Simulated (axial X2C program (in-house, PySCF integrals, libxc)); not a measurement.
**FrF⁻: from the spin-free to the two-component result**

Calculated with an in-house relativistic program for diatomic molecules. Spin-free means the one-electron spin-free X2C Hamiltonian; two-component (2c) means X2C with spin–orbit coupling and atomic mean-field two-electron Coulomb and Gaunt terms, so the difference of the two also holds small scalar two-electron terms. Basis: Fr dyall-av2z [14s16p10d5f], F dyall-av2z [6s5p2d] (cores contracted in-house); Gaussian nuclei, density fitting, unrestricted open shells. Masses: Fr 223.020 u, F 18.998 u.

Spin-free state: M_S = 1/2, Λ = 0 (beyond evenly filled blocks: σα); fragments Fr + F-.

```
level  Re (Å)  ωe (cm⁻¹)  De (eV)  μ (D)
 PBE0   2.520      279.9    1.921   4.17
   HF   2.560      274.1    1.989   6.17
  MP2   2.572      262.5    1.751    n/a
 BP86   2.541      270.7    1.776   3.64
TPSSh   2.516      282.3    1.974   5.02
```

Correlated methods: 17 electrons correlated (number of frozen shells: Fr 5 s, 4 p, 3 d, 1 f; F 1 s), 171 virtual spin orbitals or spinors in MP2.

Dipoles are positive if F is the positive end and refer to the centre of mass.

Two-component determinant lowest at the distance of the search:

Ω = 1/2 (⟨Sz⟩ = 0.50, ⟨Lz⟩ = 0.00 at HF); fragments Fr + F-.

| level | Re (Å) | ωe (cm⁻¹) | De (eV) | μ (D) |
| --- | --- | --- | --- | --- |
| PBE0 | 2.511 | 282.2 | 1.936 | 4.18 |
| HF | 2.551 | 276.3 | 1.999 | 6.23 |
| MP2 | 2.564 | 264.4 | 1.764 | n/a |
| BP86 | 2.533 | 273.2 | 1.795 | 3.61 |
| TPSSh | 2.508 | 284.6 | 1.988 | 5.06 |

Problem. From the two tables, how do the constants change at the MP2 level (2c against spin-free)?

Solution. At the MP2 level Re drops by 0.008 Å and ωe goes up by 1.9 cm⁻¹; De changes by 0.013 eV.

The state is a single determinant with fixed occupations, the lowest that a limited PBE0 search found. Dissociation energies refer to the lowest single-determinant-based atoms at the same level and basis. Density functionals use the spin component along the axis (collinear). Other states lie close and PBE0, whose exact exchange favours high spin, may order them wrongly; the determinant shown need not be the ground state. The nearest other spin-free determinant of the search, M_S = 1/2, Λ = 1, lies 0.38 eV up at the distance of the search. The highest occupied level of some functionals is positive through self-interaction error; at Hartree–Fock it is bound. Hartree–Fock gets electron affinities wrong, so its lowest charge split need not be the true one.

Cost: 10 timed runs behind this (inputs of 2 atoms) took 3.8 to 17 s of wall time each (median 9.4 s), on one thread (processor not recorded).
